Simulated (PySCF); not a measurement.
C₂H₁₀BN, triplet, at the geometry of the source list (a higher spin typed on purpose: for a closed-shell molecule this is an excited state), with bond 13-7 at 2.0 times its length. Base run: R2SCAN/6-31G (PySCF).

Here is a job for PySCF.
```python
from pyscf import gto, scf, dft

mol = gto.Mole()
mol.atom = '''
    B     1.254600    0.282200    0.816900
    H     1.849000   -0.723300    1.065500
    H     1.762900    0.917500   -0.054900
    H     1.034600    0.930100    1.796600
    C    -0.107100   -1.141100   -0.837500
    N    -0.217400   -0.189400    0.258000
    C    -1.038500    0.953500   -0.113200
    H    -1.089700   -1.478700   -1.181600
    H     0.417600   -0.663300   -1.663600
    H     0.478500   -1.999100   -0.515800
    H    -0.638800   -0.653200    1.058500
    H    -2.040800    0.648400   -0.429200
    H    -0.062500    2.010900   -1.748400
    H    -1.114400    1.634100    0.731300
'''
mol.basis = '6-31g'
mol.charge = 0
mol.spin = 2
mol.verbose = 4
mol.build()

mf = dft.UKS(mol)
mf.xc = 'r2scan'
mf.kernel()
```

Each row names what was changed in the base input (with any setting that the change needs).

| change | ΔE vs base (µEh) | SCF cycles | <S^2> |
|---|---|---|---|
| base | 0.0 | 11 | 2.004 |
| level_shift = 0.3 (with mf.max_cycle = 100) | 0.0 | 23 | 2.004 |
| init_guess = vsap | 0.0 | 16 | 2.004 |
| conv_tol = 1e-12 | 0.0 | 15 | 2.004 |
| init_guess = 1e | 0.0 | 19 | 2.004 |
| DIIS = ADIIS | 0.0 | 15 | 2.004 |
| diis = off; damp = 0.6 (with mf.diis_start_cycle = 200; with mf.max_cycle = 150) | 0.0 | 26 | 2.004 |
| level_shift = 0.1 (with mf.max_cycle = 100) | 0.0 | 14 | 2.004 |
| conv_tol = 1e-11 | 0.0 | 13 | 2.004 |
| conv_tol = 1e-4 | 16.5 | 6 | 2.004 |
| diis = off; damp = 0.3 (with mf.diis_start_cycle = 200; with mf.max_cycle = 150) | 0.0 | 55 | 2.004 |
| conv_tol = 1e-7 | 0.0 | 9 | 2.004 |
| conv_tol_grad = 1e-7 | 0.0 | 16 | 2.004 |

Open shells are given as the SCF converged; they aren't shown to be the lowest states, and a large step between rows can be another state.
